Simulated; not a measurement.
Reaction (substitution at a C–C bond): `CBCC#CC` + CH₃OH → `CC#COC` + `CBC`

Computed with an electronic-structure code on PBE0-D4/def2-TZVP structures; ΔE is electronic, products minus reactants. CBS: MP2 limit from def2 TZ/QZ plus the TZ coupled-cluster correction, frozen cores. This one scheme is used for every species. DFT in def2-TZVPP. B3LYP here is the variant with VWN-RPA as its local correlation; programs differ in this. One conformer a species, not always the lowest.

| level | ΔE (kJ/mol) |
| --- | --- |
| PBE-D4 | 60.4 |
| r2SCAN-D4 | 61.5 |
| ωB97X-V | 55.3 |
| PBE | 56.7 |
| PBE0 | 58.3 |
| B3LYP | 49.6 |
| HF/def2-TZVPP | 43.6 |
| MP2/CBS(def2) | 76.8 |

Problem. What does CCSD(T)/CBS give? (Estimate.)

Solution. Computed: +68.1 kJ/mol. The listed levels differ from it by -7.7, -6.6, -12.8, -11.4, -9.8, -18.5, -24.5, 8.7 kJ/mol.

Largest T1 diagnostic among the species: 0.012.

In def2-TZVPP, CCSD(T) changes the Hartree–Fock value by +21.5 kJ/mol (the triples alone add +2.9 kJ/mol) and MP2 changes it by +30.2 kJ/mol. The D4 term adds +5.7 kJ/mol with B3LYP and +3.3 kJ/mol with PBE0; it sums over pairs of atoms, weighted by their polarisabilities, and B3LYP, whose exchange is more repulsive, gets the larger term.

CCSD(T)/CBS has its own doubt, a few kJ/mol and more with outer-core shells, so smaller differences from it don't rank the levels.

Wall times of runs on species here (6 to 15 atoms): PBE-D4/def2-TZVPP single point (4 runs), 1.4 to 2.5 s each; r2SCAN-D4/def2-TZVPP single point (4 runs), 2.6 to 4.1 s each; PBE0-D4/def2-TZVP relaxation (4 runs), 6 to 40 s each; CCSD(T)/def2-TZVPP single point (4 runs), 6.5 s to 9.3 min each. They ran on 2 to 4 threads of Arm Neoverse V2 or Intel Xeon Platinum 8488C (where recorded). Some hosts were shared, and the program was a development build.
